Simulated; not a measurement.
Computed with an electronic-structure code on PBE0-D4/def2-TZVP structures; ΔE is electronic, products minus reactants. CBS: MP2 limit from def2 TZ/QZ plus the TZ coupled-cluster correction, frozen cores. This one scheme is used for every species. Functionals use def2-TZVPP. One conformer a species, not always the lowest.

Reaction (redistribution): `CO[Si](F)(Cl)SC` + `CB(O)O` → `CO[SiH](Cl)SC` + `OB(O)CF`

```
             level  ΔE (kJ/mol)
           PBE0-D4        249.6
            r2SCAN        258.5
   CCSD/def2-TZVPP        257.4
SCS-MP2/def2-QZVPP        262.2
```

(1) What does CCSD(T)/CBS give? (Best estimate.)

Largest T1 diagnostic among the species: 0.012.

Results:

(1) Computed: +260.6 kJ/mol. The listed levels differ from it by -11.0, -2.1, -3.2, 1.6 kJ/mol.

From PBE to PBE0 (25 % exact exchange), in def2-TZVPP and without D4, ΔE moves by +6.2 kJ/mol. In def2-TZVPP, CCSD(T) changes the Hartree–Fock value by +4.4 kJ/mol (the triples alone add −0.1 kJ/mol) and MP2 changes it by +14.3 kJ/mol. The D4 term adds +3.2 kJ/mol with B3LYP and +1.7 kJ/mol with PBE0; it sums over pairs of atoms, weighted by their polarisabilities, and B3LYP, whose exchange is more repulsive, gets the larger term.

B3LYP here is the variant with VWN-RPA as its local correlation; programs differ in this.

CCSD(T)/CBS has its own doubt, a few kJ/mol and more with outer-core shells, so smaller differences from it don't rank the levels.

Wall-clock times of runs on species here (9 to 13 atoms): PBE0-D4/def2-TZVPP single point (4 runs), 1.8 to 3.4 s each on 2 threads, plus one NVIDIA H100 GPU for 2 of the runs; PBE0-D4/def2-TZVP vibrational analysis (2 runs), 2.3 to 3.3 min each on 2 threads. They ran on AMD EPYC 7R13 or Arm Neoverse V1 (where recorded). Some hosts and some GPUs were shared, and the program was a development build.
